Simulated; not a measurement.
`C1[CH2][SnH2][SiH2]1`. Total charge 0; spin multiplicity 1. Sn takes the def2 core potential. The geometry is a stationary point of PBE0-D4/def2-TZVP.

```xyz
12

C    -0.970   -0.707   -0.280
C    -0.882    0.408    0.785
Sn    1.010    1.324    0.168
Si    0.850   -1.069   -0.710
H    -1.439   -0.316   -1.190
H    -1.565   -1.568    0.037
H    -1.757    1.059    0.820
H    -0.730   -0.009    1.783
H     0.809    2.613   -0.937
H     2.081    1.835    1.399
H     1.464   -2.054    0.226
H     1.129   -1.516   -2.102
```

(1) What is the dipole moment at ωB97M-V/def2-TZVPP? (Estimate.)

(2) And with PBE, r2SCAN, B3LYP? (An estimate is asked.)

(3) Give the Mulliken charges with ωB97M-V, B3LYP, r2SCAN in def2-TZVPP. (An estimate is asked.)

## Answers

(1) The program gave: 0.58 D, with components (-0.55, -0.15, 0.05) D in this frame, pointing from negative to positive charge.

(2) The program gave: PBE 0.77 D, r2SCAN 0.75 D, B3LYP 0.66 D.

(3) The calculation gave: 
```tsv
atom	ωB97M-V	B3LYP	r2SCAN
C1	-0.30	-0.23	-0.17
C2	-0.48	-0.44	-0.36
Sn3	0.39	0.54	0.49
Si4	0.09	0.12	0.13
H5	0.14	0.10	0.08
H6	0.11	0.08	0.05
H7	0.13	0.10	0.08
H8	0.16	0.12	0.10
H9	-0.09	-0.13	-0.13
H10	-0.08	-0.13	-0.12
H11	-0.02	-0.07	-0.07
H12	-0.03	-0.07	-0.08
```

B3LYP here is the variant with VWN-RPA as its local correlation; programs differ in this.

Wall-clock times of runs on this molecule (12 atoms): PBE0-D4/def2-TZVPP single point, 3.5 s; wB97M-V/def2-TZVPP single point, 14 s; PBE0-D4/def2-TZVP relaxation, 25 s. They ran on 4 threads of Arm Neoverse V1. The hosts were shared with other jobs. The program was a development build.
